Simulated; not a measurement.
Species: Mg+. Configuration: [Ne] 3s1. All-electron calculation, scalar-relativistic Kohn-Sham, PBEsol, spin-polarised, spherical densities, finite nucleus; open shells are filled with parallel spins first; Fermi nuclear charge, rms radius 3.057 fm. Program: a radial shooting solver on a logarithmic mesh with Libxc functionals.

Local quantities along the radius. ELF = 1/(1 + alpha^2) is the electron localisation function; alpha = (tau - tau_W)/tau_unif compares the Pauli kinetic energy density with that of the uniform gas (summed over spins). tau is taken from the large components.

| r (bohr) | ELF | alpha |
|---|---|---|
| 0.008849 | 1.000 | 0.008144 |
| 0.01006 | 1.000 | 0.008454 |
| 0.01143 | 1.000 | 0.008827 |
| 0.01289 | 1.000 | 0.009246 |
| 0.01465 | 1.000 | 0.009783 |
| 0.01665 | 1.000 | 0.01044 |
| 0.01892 | 1.000 | 0.01124 |
| 0.02133 | 1.000 | 0.01216 |
| 0.02425 | 1.000 | 0.01338 |
| 0.02756 | 1.000 | 0.01492 |
| 0.03107 | 1.000 | 0.01676 |
| 0.03531 | 1.000 | 0.01929 |
| 0.04014 | 0.999 | 0.02264 |
| 0.04562 | 0.999 | 0.02718 |
| 0.05143 | 0.999 | 0.03299 |
| 0.05845 | 0.998 | 0.04170 |
| 0.06644 | 0.997 | 0.05440 |
| 0.07491 | 0.995 | 0.07206 |
| 0.08514 | 0.990 | 0.1009 |
| 0.09676 | 0.979 | 0.1471 |
| 0.11 | 0.952 | 0.2234 |
| 0.124 | 0.895 | 0.3417 |
| 0.1409 | 0.767 | 0.5509 |
| 0.1602 | 0.559 | 0.8878 |
| 0.1806 | 0.361 | 1.331 |
| 0.2053 | 0.229 | 1.835 |
| 0.2333 | 0.186 | 2.095 |
| 0.2651 | 0.214 | 1.915 |
| 0.2989 | 0.310 | 1.491 |
| 0.3398 | 0.476 | 1.048 |
| 0.3862 | 0.645 | 0.7423 |
| 0.4354 | 0.755 | 0.5695 |
| 0.4948 | 0.822 | 0.4653 |
| 0.5624 | 0.855 | 0.4123 |
| 0.6392 | 0.866 | 0.3933 |
| 0.7207 | 0.861 | 0.4013 |
| 0.8191 | 0.838 | 0.4404 |
| 0.931 | 0.782 | 0.5272 |
| 1.05 | 0.678 | 0.6892 |
| 1.193 | 0.479 | 1.043 |
| 1.356 | 0.246 | 1.750 |
| 1.541 | 0.118 | 2.731 |
| 1.738 | 0.104 | 2.931 |
| 1.975 | 0.225 | 1.858 |
| 2.245 | 0.608 | 0.8026 |
| 2.531 | 0.908 | 0.3191 |
| 2.876 | 0.987 | 0.1164 |
| 3.269 | 0.998 | 0.04326 |
| 3.715 | 1.000 | 0.01646 |
| 4.189 | 1.000 | 0.006701 |
| 4.761 | 1.000 | 0.002534 |
| 5.411 | 1.000 | 0.0009254 |
| 6.101 | 1.000 | 0.0003458 |
| 6.934 | 1.000 | 0.0001152 |
| 7.881 | 1.000 | 0.00003606 |
| 8.958 | 1.000 | 0.00001037 |

On this mesh the ELF has minima near r = 0.23, 1.7 bohr, which separate the shells, and maxima near 0.64 (0.87).

Self-consistent cycle (total energy in hartree, residual of the potential): 1: -198.828524, 3e+00; 2: -199.318715, 2e+00; 3: -199.558510, 2e-01; 4: -199.560998, 1e-01; 5: -199.562975, 4e-02; 6: -199.563264, 1e-03; 7: -199.563265, 4e-04; 8: -199.563265, 4e-05; 9: -199.563265, 2e-06; 10: -199.563265, 4e-07; 11: -199.563265, 7e-08; 12: -199.563265, 2e-07; 13: -199.563265, 3e-08; 14: -199.563265, 9e-09; 15: -199.563265, 7e-10.

Cost: the calculation behind this took 0.16 s of wall time on one thread (processor not recorded).
